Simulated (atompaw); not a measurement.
**Building the PAW (atompaw) potential for neptunium (PBE, scalar-relativistic).**

| Property | Result |
| --- | --- |
| Element | Np (Z = 93) |
| Generator | atompaw 4.2.0.5 |
| Type | PAW |
| Functional | PBE |
| Relativity | scalar-relativistic |
| Frozen core | [Xe] 4f14 |
| Valence charge | 25 |
| Reference configuration | 5d10 5f4 6s2 6p6 6d1 7s1.5 7p0 (charge +0.5) |
| Partial waves | 6s (bound): rc 2.45 bohr; 7s (bound): rc 2.85 bohr; 6p (bound): rc 2.05 bohr; 7p (bound, empty): rc 2.90 bohr; 5d (bound): rc 1.10 bohr; 6d (bound): rc 2.90 bohr; 5f (bound): rc 2.90 bohr; 5f channel at 1.85 Ry: rc 2.90 bohr |
| Local potential | troulliermartins scheme with l = 4 at 0 Ry, radius 2.05 bohr |
| Core correction | smooth core density matched at 2.75 bohr |
| Augmentation charge | besselshape compensation charge, radius 2.15 bohr; PAW radius 2.90 bohr; waves and projectors: custom polynom2 7 10 vanderbiltortho |

Task: Does the generator finish with these settings?

Result: Yes, a potential is produced.

Task: What does a ghost test show?

Result: Ghost state, extra bound levels that the all-electron valence spectrum of the same l lacks: s at -36.5 eV (other channels not judged). A true bound ghost makes a file unfit for plane-wave use. The logarithmic derivative shows an extra or strongly shifted pseudo pole above the reference energy (p near 0.45 Ry).

Task: Is the overlap operator S = 1 + Σ q|β⟩⟨β| positive definite (Bessel basis up to 400 Ry)?

Result: Yes: its lowest eigenvalue is 0.35 (p channel).

The atompaw run behind this took 11 s (wall time) on one thread (processor not recorded).
